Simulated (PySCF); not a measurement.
# Radial density of Hs⁷⁶⁺ (hassium, charge +76)

UHF, [Ar] 3d10 4s2 4p2, high-spin 3P determinant. Computed with PySCF 2.14 in an even-tempered Gaussian basis (17 s from 15 bohr⁻², ratio 2.5; 14 p from 19 bohr⁻², ratio 2.5; 7 d from 34 bohr⁻², ratio 2.5; 4 f from 87 bohr⁻², ratio 2.7; 4 g from 130 bohr⁻², ratio 2.7), with the spin-free X2C one-electron Hamiltonian (Gaussian nucleus).

| r (bohr) | 4πr²ρ (e/bohr) | 4πr²(ρα − ρβ) |
| --- | --- | --- |
| 0.0139 | 139.4 | 1.9083 |
| 0.0234 | 193.0 | 2.8004 |
| 0.0393 | 204.8 | 0.5902 |
| 0.0661 | 157.8 | 2.2973 |
| 0.111 | 178.7 | 2.6248 |
| 0.187 | 53.13 | 6.5388 |
| 0.315 | 11.76 | 6.6393 |
| 0.529 | 0.1018 | 0.0533 |

Densities and radii are taken from the X2C orbitals without a picture-change correction, which distorts them close to the nucleus.

Spin-orbit coupling is strong in this species (close to jj coupling), so the high-spin LS determinant is a model state, not a physical level.
